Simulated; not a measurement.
The numbers below are computed, except where a source is named.
Species: At80+. Configuration: [He] 2s2 2p1.

Level of theory: Dirac Kohn-Sham, PBE, spin-unpolarised, spherical densities, point nucleus; open shells fill j = l - 1/2 first (a radial shooting solver on a logarithmic mesh with Libxc functionals).

Energy parts (hartree):
total: -10982.4932
kinetic: 14166.1801
electron-nucleus: -25384.8943
Hartree: 334.1231
exchange-correlation: -97.9021

Orbitals (lengths in bohr, moments of r in powers of bohr; <r^-3> diverges for s and p1/2):
| orbital | occ. | eigenvalue (hartree) | <r^-3> |
|---|---|---|---|
| 1s1/2 | 2 | -3896.580 | - |
| 2s1/2 | 2 | -964.7491 | - |
| 2p1/2 | 1 | -952.5762 | - |
| 2p3/2 | 0 | -847.6936 | 29310 |

The highest occupied level is 2p1/2 at -25921 eV. For comparison, the ionisation energy in NIST's Atomic Spectra Database is 26090 eV (theoretical). In exact Kohn-Sham theory the highest level is minus the ionisation energy, but local and semilocal functionals leave it too shallow, through self-interaction and a potential that decays too fast; potentials with the right tail come closer. Summed over all electrons, <r^2> = 0.01277 bohr^2, which gives a Langevin (diamagnetic) susceptibility term of -0.0101 x 10^-6 cm^3/mol.

Beside tabulated values, note that spin-unpolarised runs miss the spin-polarisation part of the exchange energy of open shells.

The calculation behind this needed 0.02 s of wall time on one thread (processor not recorded).
